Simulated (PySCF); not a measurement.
C2H7GeP.
Z-matrix (Å and degrees, PBE0-D3(BJ)/def2-SVP geometry), rows numbered from 1:
```
C 
C   1  1.3361
Ge  2  1.9390  1  122.96
P   3  2.3309  2  112.79  1  -113.96
H   1  1.0961  2  121.97  3   178.96
H   1  1.0960  2  121.94  3    -0.98
H   2  1.0974  1  119.08  3  -178.88
H   3  1.5412  2  108.51  1     5.92
H   3  1.5419  2  110.83  1   126.25
H   4  1.4294  3   93.39  2    40.62
H   4  1.4304  3   93.17  2   -52.70
```

The closed-shell ground state was solved at several levels (PySCF, density fitting, gas phase). Relativistic effects, spin–orbit coupling among them, are left out although an element past zinc is present.

| level | basis functions | HOMO (eV) | LUMO (eV) | gap (eV) | dipole (D) |
| --- | --- | --- | --- | --- | --- |
| KT2/pcSseg-2 | 276 | -6.25 | -1.54 | 4.71 | 1.27 |
| B3LYP/def2-SVPD | 158 | -7.03 | -0.79 | 6.24 | 1.22 |

Task: What might PBE0/pcSseg-1 (134 basis functions) give for the same quantities?

Result: HOMO -7.28 eV, LUMO -0.54 eV, gap 6.74 eV, dipole 1.54 D.

Task: Over all these levels, which gives the widest orbital gap and which the narrowest?

Result: PBE0/pcSseg-1 (global hybrid, 25 % exact exchange) has the widest, 6.74 eV, and KT2/pcSseg-2 (GGA) the narrowest, 4.71 eV. Functional and basis both differ between the two, so the spread mixes both effects.

Task: How far do the dipole and the HOMO energy spread over the levels?

Result: The dipole runs from 1.22 to 1.54 D (mean 1.34 D) and the HOMO from -7.28 to -6.25 eV.

One conformer stands for the species.

Wall time of the runs with 11 atoms in the input: PBE0/pcSseg-1 NMR shielding, 25 s; KT2/pcSseg-2 NMR shielding, 74 s; TDDFT B3LYP/def2-SVPD, 85 s. They ran on one thread (processor not recorded). This isn't a like-for-like benchmark.
